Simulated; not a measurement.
Values are calculated unless marked as measured or tabulated.
U3+, configuration [Rn] 5f3.

Level of theory: scalar-relativistic Kohn-Sham, MS2 meta-GGA, spin-polarised, spherical densities, finite nucleus; open shells are filled with parallel spins first (spin-orbit coupling, left out, can overturn this in heavy ions); meta-GGA in the generalised Kohn-Sham scheme; Fermi nuclear charge, rms radius 5.8571 fm (a radial shooting solver on a logarithmic mesh with Libxc functionals).

Energy parts (hartree):
| part | energy |
|---|---|
| total | -27959.5834 |
| kinetic | 32838.4530 |
| electron-nucleus | -70663.3285 |
| Hartree | 10334.6356 |
| exchange-correlation | -469.3435 |

Orbitals (lengths in bohr, moments of r in powers of bohr; r(90%) holds 90 % of the orbital's charge):
| orbital | occ. | eigenvalue (hartree) | r(90%) | <r^4> | <r> |
|---|---|---|---|---|---|
| 1s down | 1 | -4263.351 | 0.0253 | 1.960e-07 | 0.01365 |
| 1s up | 1 | -4263.351 | 0.0253 | 1.960e-07 | 0.01365 |
| 2s up | 1 | -798.3587 | 0.0895 | 0.00002681 | 0.05730 |
| 2s down | 1 | -798.3584 | 0.0895 | 0.00002681 | 0.05730 |
| 2p up | 3 | -663.5867 | 0.0874 | 0.00002441 | 0.05340 |
| 2p down | 3 | -663.5865 | 0.0874 | 0.00002441 | 0.05340 |
| 3s up | 1 | -202.4103 | 0.217 | 0.0009445 | 0.1478 |
| 3s down | 1 | -202.4032 | 0.217 | 0.0009445 | 0.1478 |
| 3p up | 3 | -164.9099 | 0.227 | 0.001128 | 0.1521 |
| 3p down | 3 | -164.9015 | 0.227 | 0.001128 | 0.1520 |
| 3d up | 5 | -132.2916 | 0.214 | 0.0008724 | 0.1384 |
| 3d down | 5 | -132.2843 | 0.214 | 0.0008723 | 0.1384 |
| 4s up | 1 | -52.34462 | 0.457 | 0.01907 | 0.3201 |
| 4s down | 1 | -52.33908 | 0.457 | 0.01907 | 0.3201 |
| 4p up | 3 | -40.06865 | 0.497 | 0.02646 | 0.3446 |
| 4p down | 3 | -40.06365 | 0.497 | 0.02645 | 0.3446 |
| 4d up | 5 | -27.66560 | 0.529 | 0.03339 | 0.3578 |
| 4d down | 5 | -27.65897 | 0.529 | 0.03337 | 0.3578 |
| 4f up | 7 | -14.55492 | 0.550 | 0.03879 | 0.3547 |
| 4f down | 7 | -14.54377 | 0.549 | 0.03872 | 0.3546 |
| 5s up | 1 | -12.25686 | 0.942 | 0.3486 | 0.6685 |
| 5s down | 1 | -12.23186 | 0.941 | 0.3469 | 0.6678 |
| 5p up | 3 | -8.49451 | 1.07 | 0.5737 | 0.7520 |
| 5p down | 3 | -8.45752 | 1.07 | 0.5695 | 0.7506 |
| 5d up | 5 | -4.50424 | 1.29 | 1.190 | 0.8841 |
| 5d down | 5 | -4.44735 | 1.28 | 1.186 | 0.8818 |
| 6s up | 1 | -2.61108 | 2.08 | 8.154 | 1.466 |
| 6s down | 1 | -2.55968 | 2.10 | 8.544 | 1.482 |
| 6p up | 3 | -1.69595 | 2.54 | 18.07 | 1.776 |
| 6p down | 3 | -1.65801 | 2.55 | 18.53 | 1.788 |
| 5f up | 3 | -0.96943 | 2.24 | 11.20 | 1.403 |
| 5f down | 0 | -0.89133 | 2.28 | 12.29 | 1.417 |
| 6d up | 0 | -0.82760 | 3.68 | 78.02 | 2.516 |
| 7s up | 0 | -0.79980 | 4.58 | 193.4 | 3.261 |
| 6d down | 0 | -0.78142 | 3.78 | 85.74 | 2.560 |
| 7s down | 0 | -0.75393 | 4.74 | 222.2 | 3.378 |

The highest occupied level is 5f up at -26.379 eV. The density falls to 0.001 e/bohr^3 at r = 3.59 bohr. Spin moment in Bohr magnetons: 3. For comparison, the ionisation energy in NIST's Atomic Spectra Database is 37 eV (measured). In exact Kohn-Sham theory the highest level is minus the ionisation energy, but local and semilocal functionals leave it too shallow, through self-interaction and a potential that decays too fast; potentials with the right tail come closer.

Cost: the calculation behind this took 0.4 s of wall time on one thread of Arm Neoverse N1. The host was shared, so the time is rough.
